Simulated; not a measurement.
`[OH][GeH]([F])[CH2]Cl` and `C[O][GeH]([OH])[F]` differ in one atom or group.

PBE0-D4/def2-TZVP geometries, multiplicity 1. Each molecule was computed in one conformer, which needn't be the lowest.

Scalar relativity is left out up to krypton.

```json
{"property": "LUMO energy (ωB97M-V/def2-TZVPP) / eV", "`[OH][GeH]([F])[CH2]Cl`": "1.78"}
{"property": "HOMO energy (PBE0/def2-TZVPP) / eV", "`[OH][GeH]([F])[CH2]Cl`": "-8.36"}
{"property": "size of the dipole moment (PBE/def2-TZVPP) / D", "`[OH][GeH]([F])[CH2]Cl`": "1.40"}
{"property": "size of the dipole moment (ωB97M-V/def2-TZVPP) / D", "`[OH][GeH]([F])[CH2]Cl`": "1.43"}
{"property": "LUMO energy (PBE0/def2-TZVPP) / eV", "`[OH][GeH]([F])[CH2]Cl`": "-0.06"}
{"property": "LUMO energy (PBE/def2-TZVPP) / eV", "`[OH][GeH]([F])[CH2]Cl`": "-1.09"}
```

Problem. Give the same properties after the change, and the shifts. (An estimate is asked.)

Solution. The calculation gave: 
```csv
property,`C[O][GeH]([OH])[F]`,shift
LUMO energy (ωB97M-V/def2-TZVPP) / eV,1.96,0.18
HOMO energy (PBE0/def2-TZVPP) / eV,-8.51,-0.15
size of the dipole moment (PBE/def2-TZVPP) / D,0.72,-0.68
size of the dipole moment (ωB97M-V/def2-TZVPP) / D,0.71,-0.72
LUMO energy (PBE0/def2-TZVPP) / eV,0.23,0.29
LUMO energy (PBE/def2-TZVPP) / eV,-0.79,0.30
```

With PBE0 the HOMO falls by 0.15 eV and the LUMO rises by 0.29 eV, so the gap widens by about 0.44 eV. PBE moves the HOMO by 0.10 eV and ωB97M-V by -0.34 eV. Dipoles are sizes alone; their direction can turn.

Positive LUMOs are unbound, so they and the gaps depend on the basis.

Wall times of runs on species here (9 to 10 atoms): PBE0-D4/def2-TZVPP single point (2 runs), 3.2 to 4 s each on 2 to 4 threads; wB97M-V/def2-TZVPP single point (2 runs), 11 to 14 s each on 2 to 4 threads; PBE0-D4/def2-TZVP relaxation (2 runs), 24 to 46 s each on 2 to 4 threads, plus one NVIDIA H100 GPU for one of the runs. They ran on AMD EPYC 7R13 or Arm Neoverse V2. The hosts and some GPUs were shared with other jobs. The program was a development build.
